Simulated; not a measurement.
Input (B3LYP-D3(BJ)/def2-TZVP):

Input:
```yaml
crystal:
  periodic: [false, false, false]
  atoms:
    - {symbol: Pb, position_ang: [0.02272373, -0.02464603, 1.46148430]}
    - {symbol: I, position_ang: [0.85931507, -1.54797905, -0.74265148]}
    - {symbol: I, position_ang: [-0.88187912, 1.52262237, -0.69870773]}
basis:
  gaussian:
    orbitals: def2-TZVP
hamiltonian:
  xc: b3lyp
  dispersion: d3bj
total_charge: 1
magnetization: {spin_polarized: true, initial_magnetization: 1}
relax: {f_tol: 0.002, max_steps: 150}
```

End of the output:

```
reference -21452.50143599 eV, -788.3648867449 hartree; 36, 35 occupied and 114, 115 virtual orbitals, 1252 factors
relax step   2: F+E_penalty+E_count = -21452.80742522 eV  Δ(F+E_penalty+E_count) = -8.673e-2 eV  max|allowed force component| = 2.213e-1 eV/Å  Δτ_max = 0.1366 Å  (49 SCF iters, accepted)
these checks for a lower state are left out or cut short: starts, cluster_reference, orbital_swaps, neighbouring_geometries, increment
integrals: 0.08 GiB planned
1252 factors; their error is unknown
mean field: 1.04 GiB planned
mean field -21452.50418014 eV, -788.3649875905 hartree, gradient 1.1e-5 eV, S^2 0.754411; 0 other end points of the search recorded, 0 dependent functions left out
the calculation of the forces begins
reference -21452.50439759 eV, -788.3649955816 hartree; 36, 35 occupied and 114, 115 virtual orbitals, 1252 factors
relax step   3: F+E_penalty+E_count = -21452.81040505 eV  Δ(F+E_penalty+E_count) = -2.980e-3 eV  max|allowed force component| = 9.646e-3 eV/Å  Δτ_max = 0.0187 Å  (46 SCF iters, accepted)
these checks for a lower state are left out or cut short: starts, cluster_reference, orbital_swaps, neighbouring_geometries, increment
integrals: 0.08 GiB planned
1252 factors; their error is unknown
mean field: 1.04 GiB planned
mean field -21452.50414391 eV, -788.3649862590 hartree, gradient 2.5e-5 eV, S^2 0.754406; 0 other end points of the search recorded, 0 dependent functions left out
the calculation of the forces begins
reference -21452.50436133 eV, -788.3649942492 hartree; 36, 35 occupied and 114, 115 virtual orbitals, 1252 factors
relax step   4: F+E_penalty+E_count = -21452.81041118 eV  Δ(F+E_penalty+E_count) = -6.137e-6 eV  max|allowed force component| = 3.289e-4 eV/Å  Δτ_max = 0.0006 Å  (47 SCF iters, accepted)
integrals: 0.08 GiB planned
1252 factors; their error is unknown
mean field: 1.04 GiB planned
mean field evaluation 64: about -21452.0262 eV, gradient 7.0e-1 eV
mean field -21452.50414391 eV, -788.3649862590 hartree, gradient 2.7e-5 eV, S^2 0.754406; 2 other end points of the search recorded, 0 dependent functions left out
the calculation of the forces begins
reference -21452.50436133 eV, -788.3649942492 hartree; 36, 35 occupied and 114, 115 virtual orbitals, 1252 factors
Total energy: -21452.81062861 eV, -788.3762493640 hartree
Atom 0 at     0.024548    -0.025282     1.578838 Å, force     0.000005    -0.000001     0.000329 eV/Å
Atom 1 at     0.818040    -1.476481    -0.800315 Å, force     0.000175    -0.000313    -0.000170 eV/Å
Atom 2 at    -0.842429     1.451760    -0.758398 Å, force    -0.000180     0.000314    -0.000159 eV/Å
Dipole moment:     0.010983    -0.003862     0.704928 e Å
```
